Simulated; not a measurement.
Input (wB97M-V/def2-TZVPD):

Input:
```yaml
crystal:
  periodic: [false, false, false]
  atoms:
    - {symbol: In, position_ang: [-0.00000000, -0.00000000, -0.30797384]}
    - {symbol: F, position_ang: [0.00000000, 0.00000000, 1.67674645]}
basis:
  gaussian:
    orbitals: def2-TZVPD
hamiltonian:
  xc: {name: wB97M-V}
total_charge: 1
magnetization: {spin_polarized: true, initial_magnetization: 1}
```

End of the output:

```
integrals: 0.04 GiB planned
675 factors; their error is unknown
integrals: 0.07 GiB planned
184 factors; integrals over basis functions are off by at most 1.5e-4 eV
mean field: 0.48 GiB planned
mean field evaluation 1: about -7863.6234 eV, gradient 7.6e1 eV
mean field evaluation 2: about -7626.7348 eV, gradient 1.8e2 eV
mean field evaluation 4: about -7881.2255 eV, gradient 5.9e0 eV
mean field evaluation 8: about -7881.5394 eV, gradient 2.6e-1 eV
mean field evaluation 16: about -7881.5699 eV, gradient 1.2e-3 eV
mean field -7881.56985708 eV, -289.6423499277 hartree, gradient 2.3e-5 eV, S^2 0.759929; 0 other end points of the search recorded, 0 dependent functions left out
reference -7881.56989940 eV, -289.6423514829 hartree; 15, 14 occupied and 81, 82 virtual orbitals, 675 factors
Total energy: -7881.56989940 eV, -289.6423514829 hartree
```

This state (charge 1, doublet) is run at the relaxed geometry of the species with charge 0 and multiplicity 3.
